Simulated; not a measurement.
One composition, many first guesses: C5H12O, drawn as CC(C)(C)CO. Multiplicity 1 throughout.

Start A:

```xyz
18

C     -0.4569    -0.6793    -1.4555
C      0.0075     0.0145    -0.1596
C     -1.0642     1.0348     0.2743
C      1.3366     0.7478    -0.4306
C      0.2057    -1.0574     0.9412
O      0.6304    -0.4810     2.1497
H     -1.4202    -1.2101    -1.2945
H     -0.6023     0.0646    -2.2686
H      0.2971    -1.4227    -1.7939
H     -1.2214     1.8044    -0.5113
H     -0.7591     1.5474     1.2121
H     -2.0368     0.5277     0.4542
H      1.2124     1.4953    -1.2439
H      1.6858     1.2833     0.4782
H      2.1257     0.0273    -0.7365
H     -0.7353    -1.6374     1.0931
H      0.9807    -1.7852     0.6166
H     -0.1858    -0.2738     2.6751
```
Charge 0, spin multiplicity 1.

Calculation: B3LYP (VWN5)-D3(BJ)/def2-TZVP, restricted.

```json
[
 {"": "A", "start": "torsions set: C1-C2-C5-O6 = 180 deg, H7-C1-C2-C3 = -60 deg, C1-C2-C3-H10 = -60 deg", "first stationary point": "minimum", "final structure": "same bonds", "point group; torsions C1-C2-C5-O6, H7-C1-C2-C3, C1-C2-C3-H10 (°)": "C1; 179, -58, -58", "ΔE (kcal/mol)": "0.0"},
 {"": "B", "start": "torsions set: C1-C2-C5-O6 = 120 deg, H7-C1-C2-C3 = 60 deg, C1-C2-C3-H10 = 60 deg", "first stationary point": "minimum", "final structure": "same bonds", "point group; torsions C1-C2-C5-O6, H7-C1-C2-C3, C1-C2-C3-H10 (°)": "C1; 179, 62, 61", "ΔE (kcal/mol)": "0.0"},
 {"": "C", "start": "torsions set: C1-C2-C5-O6 = -120 deg, H7-C1-C2-C3 = 180 deg, C1-C2-C3-H10 = -60 deg", "first stationary point": "minimum", "final structure": "same bonds", "point group; torsions C1-C2-C5-O6, H7-C1-C2-C3, C1-C2-C3-H10 (°)": "C1; -61, -178, -57", "ΔE (kcal/mol)": "0.0"},
 {"": "D", "start": "torsions set: C1-C2-C5-O6 = -60 deg, H7-C1-C2-C3 = -120 deg, C1-C2-C3-H10 = 120 deg", "first stationary point": "minimum", "final structure": "same bonds", "point group; torsions C1-C2-C5-O6, H7-C1-C2-C3, C1-C2-C3-H10 (°)": "C1; -61, -178, 63", "ΔE (kcal/mol)": "0.0"},
 {"": "E", "start": "torsions set: C1-C2-C5-O6 = -60 deg, H7-C1-C2-C3 = 120 deg, C1-C2-C3-H10 = 0 deg", "first stationary point": "minimum", "final structure": "same bonds", "point group; torsions C1-C2-C5-O6, H7-C1-C2-C3, C1-C2-C3-H10 (°)": "C1; -61, 62, -57", "ΔE (kcal/mol)": "0.0"},
 {"": "F", "start": "force-field geometry of the drawing", "first stationary point": "minimum", "final structure": "same bonds", "point group; torsions C1-C2-C5-O6, H7-C1-C2-C3, C1-C2-C3-H10 (°)": "C1; 179, 61, -178", "ΔE (kcal/mol)": "0.0"},
 {"": "G", "start": "flat 2D drawing with 0.05 A of noise", "first stationary point": "minimum of the loosely bound pieces", "final structure": "complex of C4H8 + CH4O (closest contact C···H 2.4 Å), C=C(C)C.CO", "point group; torsions C1-C2-C5-O6, H7-C1-C2-C3, C1-C2-C3-H10 (°)": "C1", "ΔE (kcal/mol)": "17.1"},
 {"": "H", "start": "torsions set: C1-C2-C5-O6 = 180 deg, H7-C1-C2-C3 = 120 deg, C1-C2-C3-H10 = 180 deg", "first stationary point": "minimum", "final structure": "same bonds", "point group; torsions C1-C2-C5-O6, H7-C1-C2-C3, C1-C2-C3-H10 (°)": "C1; 179, 61, -178", "ΔE (kcal/mol)": "0.0"},
 {"": "I", "start": "torsions set: C1-C2-C5-O6 = -60 deg, H7-C1-C2-C3 = 0 deg, C1-C2-C3-H10 = 120 deg", "first stationary point": "minimum", "final structure": "same bonds", "point group; torsions C1-C2-C5-O6, H7-C1-C2-C3, C1-C2-C3-H10 (°)": "C1; -61, -57, 63", "ΔE (kcal/mol)": "0.0"}
]
```

ΔE is the electronic energy of the final structure above the lowest one found. Bonds are judged by distance (1.2 times the sum of covalent radii, 1.32 for bridging hydrogen, 1.5 where pieces are held stiffly; atoms across a flat four-ring of two O, N, S or halogen bridges, and doubly bridged s-block atoms, are not joined). An optimiser finds the nearest stationary point, so a lower structure may exist.
G: Distances between the pieces and their soft modes are only loosely converged.
